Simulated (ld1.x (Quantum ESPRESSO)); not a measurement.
**Logarithmic derivatives: caesium (Cs), TM**

```
Element                 : Cs
Generator               : ld1.x (Quantum ESPRESSO) 7.5
Type                    : norm-conserving Troullier–Martins (Kleinman–Bylander form)
Functional              : LDA (PZ)
Relativity              : fully relativistic
Frozen core             : [Kr] 4d10
Valence charge          : 9
Reference configuration : 5s2 5p6 5d0 6s0 6p0 (charge +1)
Partial waves           : 5s (bound): rc 2.10 bohr; 5p (bound): rc 2.75 bohr; 5d (bound, empty): rc 4.20 bohr
Local potential         : all-electron potential smoothed inside 3.05 bohr (lloc = -2)
Core correction         : none
```

Open shells are filled in proportion to 2j + 1 (rel_dist='average').

The phase is arctan(r·u′/u) with u = r·R(r), unwrapped; energies in Ry, scanned from -4 to 5 Ry. A pole is an energy at which the radial function vanishes at the test radius. The pseudo phase is shifted by a multiple of π to meet the all-electron one at the reference energy, and phase errors are pseudo minus all-electron; the curves can meet again beyond the range given. Levels narrower than the energy grid can be missing from the lists of poles.

| channel | radius (bohr) | reference energy (Ry) | poles, all-electron | poles, pseudo | unbroken range about the reference energy with phases within 0.05 rad | phase error 1 Ry above the reference energy (rad) |
| --- | --- | --- | --- | --- | --- | --- |
| s | 4.53 | -2.36 | -2.35, 0.32, 3.46 | -2.35, 0.20, 2.19 | below -0.6 | -0.000 |
| p1/2 | 4.53 | -1.47 | -1.45, 0.83, 4.10 | -1.45, 0.85, 4.02 | below 2.1 | +0.004 |
| p3/2 | 4.53 | -1.35 | -1.32, 0.94, 4.26 | -1.32, 0.94, 4.07 | below 2.2 | +0.003 |
| d3/2 | 4.53 | -0.33 | -0.09, 2.06 | -0.09, 2.14 | below 0.7 | +0.050 |
| d5/2 | 4.53 | -0.33 | -0.07, 2.09 | -0.07, 2.16 | below 0.7 | +0.040 |

Phases in the d5/2 channel:

```csv
E (Ry),all-electron,pseudo
-4.00,1.456,1.456
-3.76,1.452,1.452
-3.52,1.447,1.447
-3.28,1.442,1.442
-3.04,1.437,1.437
-2.80,1.430,1.430
-2.56,1.423,1.423
-2.32,1.414,1.414
-2.08,1.403,1.403
-1.84,1.389,1.389
-1.60,1.372,1.372
-1.36,1.348,1.348
-1.12,1.312,1.312
-0.88,1.248,1.248
-0.64,1.086,1.086
-0.40,-0.098,-0.097
-0.16,-1.471,-1.470
0.08,-1.677,-1.676
0.32,-1.813,-1.809
0.56,-2.035,-2.018
0.80,-2.833,-2.723
1.04,-4.133,-4.065
1.28,-4.466,-4.441
1.52,-4.587,-4.572
1.76,-4.653,-4.641
2.00,-4.699,-4.687
2.24,-4.736,-4.723
2.48,-4.771,-4.757
2.72,-4.811,-4.791
2.96,-4.864,-4.834
3.20,-4.956,-4.898
3.44,-5.185,-5.023
3.68,-6.279,-5.428
3.92,-7.394,-6.954
4.16,-7.625,-7.521
4.40,-7.714,-7.669
4.64,-7.763,-7.736
4.88,-7.795,-7.777
```

Timing: the calculation behind this took 3.2 s of wall time on one thread (processor not recorded).
